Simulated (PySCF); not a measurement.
¹⁵N chemical shifts

How the numbers were obtained: σ from GIAO-PBE0/pcSseg-1, coordinates at the GFN2-xTB level, in PySCF 2.14 (one computed conformer, no relativistic terms, in vacuum, averaged over atoms made equivalent by symmetry, fast rotation or ring inversion).

Shieldings were converted by a linear fit to measured shifts: ¹⁵N (scatter 6.3 ppm rms vs CH3NO2, solution or neat liquid). Occasional misses reach two or three times the rms, and more in compound classes unlike the fitted ones.

Problem. Give the ¹⁵N shifts of `CN(C)[C@@H]1C=N[SiH2]C1`, `[SiH3]CN([SiH3])[SiH3]`, `C[Si@H]([SiH3])N[SiH3]`, `C[Si@@H]([SiH3])[SiH2]N`, `[SiH3]NC[SiH2][SiH3]`, `C[SiH2][SiH2]N[SiH3]`.

Solution. 
```tsv
compound	environment	δ (ppm)
[CH3:1][N:2]([CH3:3])[C@@H:4]1[CH:5]=[N:6][SiH2:7][CH2:8]1	N6: imine nitrogen	-36.7
[CH3:1][N:2]([CH3:3])[C@@H:4]1[CH:5]=[N:6][SiH2:7][CH2:8]1	N2: amine nitrogen	-358.4
[SiH3]CN([SiH3])[SiH3]	nitrogen bonded to C, 2 Si	-395.9
C[Si@H]([SiH3])N[SiH3]	nitrogen bonded to 2 Si, H	-392.3
C[Si@@H]([SiH3])[SiH2]N	nitrogen bonded to Si, 2 H	-397.0
[SiH3]NC[SiH2][SiH3]	nitrogen bonded to C, Si, H	-380.7
C[SiH2][SiH2]N[SiH3]	nitrogen bonded to 2 Si, H	-402.8
```

Cost: 6 timed runs behind this (PBE0/pcSseg-1 NMR shielding; inputs of 16 to 20 atoms) needed 17 to 51 s of wall time each (median 30 s), on one thread of various Arm Neoverse processors. The hosts were shared, so the times are rough.
